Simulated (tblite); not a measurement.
Parent: `[CH2:1]=[CH:2][SiH2:3][C:4](=[CH2:5])[O:6][SiH3:7]` with C1–C2–Si3–C4 118°, C2–Si3–C4–C5 -1°, Si3–C4–O6–Si7 179°, C4H10OSi2.

Computed geometry: GFN2-xTB, gas phase. One conformer each, not checked by frequencies here.

```
coordinate of the parent    value
                   C1=C2  1.324 Å
                  C2–Si3  1.883 Å
                  Si3–C4  1.896 Å
                   C4=C5  1.326 Å
                   C4–O6  1.359 Å
                  O6–Si7  1.624 Å
               C1–C2–Si3   125.1°
               C2–Si3–C4   109.4°
               Si3–C4–C5   126.7°
               Si3–C4–O6   110.2°
                C5–C4–O6   123.2°
               C4–O6–Si7   133.8°
```

Q: How does the shared frame change in `[CH2:1]=[CH:2][Si@H:3]([NH:4][CH3:5])[C:6](=[CH2:7])[O:8][SiH3:9]` with C1–C2–Si3–N4 -130°, C2–Si3–N4–C5 60°, C2–Si3–C6–C7 -38°, Si3–C6–O8–Si9 -179°, C5H13NOSi2? Atoms pair as C1 = C1, C2 = C2, Si3 = Si3, C4 = C6, C5 = C7, O6 = O8, Si7 = Si9 (parent first).

A: 
| parent | relative | value in the relative | change |
| --- | --- | --- | --- |
| C1=C2 | C1=C2 | 1.323 Å | -0.001 |
| C2–Si3 | C2–Si3 | 1.886 Å | +0.003 |
| Si3–C4 | Si3–C6 | 1.896 Å | 0.000 |
| C4=C5 | C6=C7 | 1.324 Å | -0.002 |
| C4–O6 | C6–O8 | 1.360 Å | +0.001 |
| O6–Si7 | O8–Si9 | 1.622 Å | -0.002 |
| C1–C2–Si3 | C1–C2–Si3 | 125.3° | +0.2 |
| C2–Si3–C4 | C2–Si3–C6 | 111.4° | +2.0 |
| Si3–C4–C5 | Si3–C6–C7 | 124.5° | -2.2 |
| Si3–C4–O6 | Si3–C6–O8 | 112.5° | +2.3 |
| C5–C4–O6 | C7–C6–O8 | 122.9° | -0.3 |
| C4–O6–Si7 | C6–O8–Si9 | 133.8° | 0.0 |

No shared bond changes by more than 0.004 Å. Bonds of the relative outside the shared frame: Si3–N4 1.717, N4–C5 1.443 Å. Point group C1 → C1.

Q: How does the shared frame change in `[CH2:1]=[CH:2][Si@H:3]([C:4]#[C:5][CH3:6])[C:7](=[CH2:8])[O:9][SiH3:10]` with C1–C2–Si3–C4 -112°, C2–Si3–C7–C8 -15°, Si3–C7–O9–Si10 -176°, C7H12OSi2? Atoms pair as C1 = C1, C2 = C2, Si3 = Si3, C4 = C7, C5 = C8, O6 = O9, Si7 = Si10 (parent first).

A: 
```csv
parent,relative,value in the relative,change
C1=C2,C1=C2,1.323 Å,-0.001
C2–Si3,C2–Si3,1.887 Å,+0.004
Si3–C4,Si3–C7,1.901 Å,+0.005
C4=C5,C7=C8,1.326 Å,0.000
C4–O6,C7–O9,1.358 Å,-0.001
O6–Si7,O9–Si10,1.621 Å,-0.003
C1–C2–Si3,C1–C2–Si3,125.0°,-0.1
C2–Si3–C4,C2–Si3–C7,109.1°,-0.3
Si3–C4–C5,Si3–C7–C8,125.7°,-1.0
Si3–C4–O6,Si3–C7–O9,111.2°,+1.0
C5–C4–O6,C8–C7–O9,123.1°,-0.1
C4–O6–Si7,C7–O9–Si10,133.9°,+0.1
```

Of the parent's bonds, C2–Si3 and Si3–C4 change most and about equally (+0.004 to +0.005 Å). Bonds of the relative outside the shared frame: Si3–C4 1.847, C4≡C5 1.206, C5–C6 1.445 Å. Point group C1 → C1.

Cost: 3 timed runs behind this (GFN2-xTB geometry optimisation; inputs of 17 to 22 atoms) needed 1.2 to 2.9 s of wall time each, on one thread of various Arm Neoverse and Intel Xeon processors. The hosts were shared, so the times are rough.
